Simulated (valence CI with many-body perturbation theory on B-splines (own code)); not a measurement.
# Ra5+: electric-dipole lines

Method: valence CI with perturbative core correlation (CI+MBPT): five valence electrons over a frozen Dirac-Fock core [Xe] 4f14 5d10, a basis of 11 s, 11 p, 10 d, 8 f, 5 g, 2 h functions for each j, with the one-electron correlation potential Σ1 (screened to all orders), the two-electron term Σ2, the three-electron term Σ3, Breit, model QED; selected single and double excitations, second order for the rest, scaled by the run's own slope (own B-spline code, finite nucleus).

With an open or low-lying f shell, different configurations can be misplaced against each other by up to about 5,000 cm⁻¹. No measured levels were compared; by estimate levels hold to about 250 cm⁻¹ or 0.2 % of their energy and the worst to 1 %, as in measured heavy ions of charge 2 to 7; those with d or f electrons hold less well. Among the levels kept, up to 2000 cm⁻¹ of a level comes from second order outside the variational space, and about a tenth of that is noise between levels of different J, which matters for small intervals. The list stops below the first excitations out of the core.

Lines 301 to 350 of 596 in falling wavelength, among levels below 358120 cm⁻¹, chosen from the strongest by gf and those to the six lowest levels. Wavelengths and rates use the calculated energies, so an error of 400 cm⁻¹ moves a line at 841.7 Å by 0.34 % and its rate by three times that or more. Electric multipoles are in the length gauge, E1 and E2 with the static RPA response of the core. Weak lines are less certain than strong ones. Lines between different terms over intervals too small for the method are left out, as are lines whose strength nearly cancels. Where a level lies close to another of its J and parity, the split of strength between their lines is uncertain. The highest levels of a list are the least certain.

Levels are named by their leading jj configuration (3d3/2^4 stands for four electrons in 3d with j = 3/2), which in mixed levels can hold well under half, so a name can repeat and another be missing. Letters in brackets count levels of one name in rising energy.

```tsv
λ vac (Å)	Upper	Lower	A (s⁻¹)	S (a.u.) with core polarisation	S without
841.7	(6s 6p1/2^2 6p3/2 6d3/2) J=5/2	(6s^2 6p1/2 6p3/2 6d3/2) J=5/2 [a]	1.37e+08	2.42e-01	3.92e-01
840.9	(5f5/2 6s 6p1/2^2 6p3/2) J=7/2 [b]	(5f7/2 6s^2 6p1/2 6p3/2) J=9/2 [c]	1.57e+08	3.69e-01	5.19e-01
839.8	(5f5/2 6s 6p1/2^2 6p3/2) J=5/2 [b]	(5f7/2 6s^2 6p1/2 6p3/2) J=3/2	9.97e+07	1.75e-01	2.59e-01
839.1	(6s^2 6p3/2^2 7p1/2) J=5/2	(6s^2 6p1/2 6p3/2 6d5/2) J=7/2 [b]	9.99e+07	1.75e-01	1.65e-01
836.9	(6s 6p1/2^2 6p3/2 6d3/2) J=3/2 [a]	(6s^2 6p1/2 6p3/2 6d3/2) J=3/2 [a]	1.25e+08	1.44e-01	2.30e-01
834.1	(6s 6p1/2^2 6p3/2 6d3/2) J=3/2 [a]	(6s^2 6p1/2 6p3/2 6d3/2) J=5/2 [a]	9.75e+07	1.12e-01	1.69e-01
829.5	(6s 6p1/2^2 6p3/2 6d5/2) J=9/2	(6s^2 6p1/2 6p3/2 6d3/2) J=7/2	9.89e+07	2.78e-01	4.49e-01
827.0	(6s 6p1/2^2 6p3/2^2) J=1/2	(6s^2 6p1/2 6p3/2^2) J=1/2	2.77e+08	1.55e-01	2.55e-01
825.5	(5f7/2 6s 6p1/2^2 6p3/2) J=7/2 [a]	(5f7/2 6s^2 6p1/2 6p3/2) J=7/2 [a]	9.18e+07	2.04e-01	3.27e-01
820.4	(6s 6p1/2^2 6p3/2 6d5/2) J=3/2	(6s^2 6p1/2 6p3/2 6d5/2) J=5/2 [a]	1.34e+08	1.46e-01	2.25e-01
814.8	(6s^2 6p1/2 6p3/2 6d3/2) J=1/2 [c]	(6s^2 6p3/2^3) J=3/2	1.20e+07	6.43e-03	1.05e-02
811.7	(6s^2 6p3/2^2 7p1/2) J=3/2	(6s 6p1/2 6p3/2^3) J=3/2 [a]	2.05e+08	2.17e-01	2.14e-01
811.3	(6s^2 6p1/2 6p3/2 6d5/2) J=5/2 [b]	(6s^2 6p3/2^3) J=3/2	1.74e+07	2.75e-02	5.39e-02
810.6	(6s^2 6p1/2 6p3/2 7p1/2) J=3/2 [b]	(6s^2 6p1/2^2 6d5/2) J=5/2	1.35e+08	1.42e-01	1.40e-01
805.8	(6s^2 6p1/2^2 6d5/2) J=5/2	(6s^2 6p1/2 6p3/2^2) J=5/2	6.88e+07	1.07e-01	1.67e-01
804.3	(5f7/2 6s 6p1/2^2 6p3/2) J=7/2 [b]	(5f7/2 6s^2 6p1/2 6p3/2) J=9/2 [c]	2.39e+08	4.91e-01	7.37e-01
802.7	(5f7/2 6s 6p1/2^2 6p3/2) J=9/2 [b]	(5f5/2 6s^2 6p1/2 6p3/2) J=7/2 [b]	5.77e+07	1.47e-01	2.03e-01
802.2	(6s^2 6p3/2^2 7p1/2) J=5/2	(6s^2 6p1/2 6p3/2 6d3/2) J=3/2 [b]	1.35e+08	2.06e-01	1.97e-01
801.5	(6s 6p1/2^2 6p3/2 6d5/2) J=7/2	(6s^2 6p1/2 6p3/2 6d3/2) J=5/2 [b]	5.57e+07	1.13e-01	1.12e-01
798.4	(6s 6p1/2^2 6p3/2 6d5/2) J=5/2	(6s^2 6p1/2 6p3/2 6d5/2) J=5/2 [a]	1.74e+08	2.62e-01	4.24e-01
794.5	(6s^2 6p3/2^2 7p1/2) J=3/2	(6s^2 6p1/2 6p3/2 6d3/2) J=1/2 [b]	1.27e+08	1.26e-01	1.23e-01
789.8	(5f7/2 6s 6p1/2^2 6p3/2) J=5/2 [b]	(5f7/2 6s^2 6p1/2 6p3/2) J=5/2 [b]	2.94e+08	4.29e-01	6.23e-01
786.0	(6s^2 6p1/2 6p3/2 6d5/2) J=3/2 [b]	(6s^2 6p3/2^3) J=3/2	1.88e+06	1.81e-03	3.76e-03
785.6	(5f7/2 6s 6p1/2^2 6p3/2) J=5/2 [a]	(5f5/2 6s^2 6p1/2 6p3/2) J=7/2 [a]	1.82e+08	2.62e-01	3.69e-01
784.0	(5f7/2 6s 6p1/2^2 6p3/2) J=5/2 [b]	(5f7/2 6s^2 6p1/2 6p3/2) J=3/2	1.06e+08	1.52e-01	2.28e-01
778.6	(5f5/2 6s 6p1/2^2 6p3/2) J=3/2 [b]	(5f5/2 6s^2 6p1/2 6p3/2) J=1/2	2.49e+08	2.32e-01	3.44e-01
776.6	(6s 6p1/2^2 6p3/2 6d3/2) J=3/2 [b]	(6s^2 6p1/2 6p3/2 6d5/2) J=5/2 [a]	2.26e+08	2.09e-01	3.39e-01
776.6	(6s 6p1/2^2 6p3/2 6d5/2) J=7/2	(6s^2 6p1/2 6p3/2 6d5/2) J=9/2	1.60e+08	2.96e-01	4.29e-01
775.7	(6s^2 6p1/2 6p3/2 7p3/2) J=5/2 [b]	(6s 6p1/2^2 6p3/2^2) J=3/2	1.05e+08	1.45e-01	1.41e-01
775.4	(6s^2 6p1/2^2 7d5/2) J=5/2	(5f5/2 6s^2 6p1/2 6p3/2) J=7/2 [a]	7.95e+07	1.10e-01	1.53e-01
774.4	(6s^2 6p3/2^2 7p1/2) J=5/2	(6s^2 6p1/2 6p3/2 6d3/2) J=5/2 [b]	1.26e+08	1.73e-01	1.54e-01
774.2	(5f5/2 6s 6p1/2^2 6p3/2) J=5/2 [b]	(5f7/2 6s^2 6p1/2 6p3/2) J=7/2 [b]	9.35e+07	1.29e-01	2.08e-01
773.1	(5f5/2 6s 6p1/2^2 6p3/2) J=5/2 [b]	(5f5/2 6s^2 6p1/2 6p3/2) J=5/2 [b]	1.96e+08	2.68e-01	3.99e-01
767.9	(5f5/2 5f7/2 6s^2 6p1/2) J=5/2 [b]	(6s^2 6p1/2 6p3/2 6d3/2) J=5/2 [b]	1.14e+08	1.53e-01	1.98e-01
766.6	(6s^2 6p1/2 6p3/2 7p3/2) J=5/2 [a]	(6s^2 6p1/2^2 6d5/2) J=5/2	8.73e+07	1.16e-01	1.11e-01
766.5	(5f5/2 6s 6p1/2^2 6p3/2) J=3/2 [b]	(5f5/2 6s^2 6p1/2 6p3/2) J=3/2 [b]	2.34e+08	2.08e-01	3.15e-01
763.5	(5f7/2 6s 6p1/2^2 6p3/2) J=7/2 [b]	(5f7/2 6s^2 6p1/2 6p3/2) J=7/2 [b]	1.61e+08	2.83e-01	4.14e-01
763.3	(6s^2 6p1/2 6p3/2 6d5/2) J=5/2 [c]	(6s^2 6p3/2^3) J=3/2	1.07e+08	1.40e-01	2.41e-01
761.8	(6s 6p1/2^2 6p3/2 6d5/2) J=3/2	(6s^2 6p1/2 6p3/2 6d3/2) J=5/2 [a]	1.86e+08	1.63e-01	2.44e-01
760.7	(5f5/2 5f7/2 6s^2 6p1/2) J=7/2	(6s^2 6p1/2 6p3/2 6d5/2) J=9/2	5.95e+07	1.03e-01	1.42e-01
759.4	(6s^2 6p1/2^2 6f5/2) J=5/2	(6s 6p1/2^2 6p3/2^2) J=3/2	1.47e+08	1.90e-01	1.99e-01
759.1	(6s 6p1/2^2 6p3/2 6d5/2) J=5/2	(6s^2 6p1/2 6p3/2 6d5/2) J=3/2 [a]	2.21e+08	2.87e-01	4.49e-01
759.1	(5f5/2 6s 6p1/2^2 6p3/2) J=7/2 [b]	(5f7/2 6s^2 6p1/2 6p3/2) J=9/2 [b]	2.62e+08	4.53e-01	6.60e-01
757.6	(6s^2 6p1/2^2 6d5/2) J=5/2	(6s^2 6p1/2 6p3/2^2) J=3/2	4.14e+07	5.33e-02	1.02e-01
754.6	(6s^2 6p1/2^2 7s) J=1/2	(6s^2 6p1/2 6p3/2^2) J=1/2	9.18e+07	3.89e-02	5.72e-02
754.0	(5f7/2 6s 6p1/2^2 6p3/2) J=9/2 [b]	(5f7/2 6s^2 6p1/2 6p3/2) J=11/2	5.24e+08	1.11e+00	1.64e+00
751.7	(6s^2 6p1/2 6p3/2 7s) J=3/2 [a]	(6s^2 6p3/2^3) J=3/2	3.48e+06	2.92e-03	3.95e-03
750.3	(5f5/2 6s 6p1/2^2 6p3/2) J=7/2 [b]	(5f7/2 6s^2 6p1/2 6p3/2) J=7/2 [a]	7.27e+07	1.21e-01	1.77e-01
747.8	(6s 6p1/2^2 6p3/2^2) J=3/2	(6s^2 6p1/2 6p3/2^2) J=5/2	5.28e+08	4.36e-01	6.55e-01
745.1	(6s^2 6p3/2^2 6d3/2) J=7/2	(5f5/2 6s^2 6p1/2^2) J=5/2	1.75e+06	2.86e-03	3.81e-03
```

Run time: the run behind this took 15 min (wall time) on one thread of Intel Xeon at 2.3 GHz. The host was shared with other jobs.
